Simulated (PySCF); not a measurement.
Computed with PySCF 2.14.0 with ωB97X-D3(BJ)/def2-TZVP // PBE0-D3(BJ)/def2-TZVP. Isolated molecules, 0 K electronic values unless said otherwise. One relaxed conformer stands for a flexible species; it need not be the lowest. Delta-SCF ions had no search for a lower state. Excitations are Tamm–Dancoff values on a coarser integration grid. The basis has no diffuse functions, so Rydberg states are missing or too high.

Reference species (SMILES): `CB1B=B1` (neutral, multiplicity 1).

The vertical ionisation energy (Delta-SCF) is 9.35 eV and the S1 oscillator strength is 0.006. The S1–T1 gap (TDA) comes out as 0.46 eV and the T1 excitation (TDA) comes out as 0.74 eV.

Changed species: `B=BB=C`.

Problem. Give the shifts of the vertical ionisation energy (Delta-SCF), S1 oscillator strength, S1–T1 gap (TDA) and T1 excitation (TDA).

Solution. the vertical ionisation energy (Delta-SCF) falls by 1.26 eV, to 8.09 eV; the S1 oscillator strength stays essentially unchanged; the S1–T1 gap (TDA) falls by 1.83 eV, to -1.37 eV; the T1 excitation (TDA) goes up by 0.89 eV, to 1.63 eV.
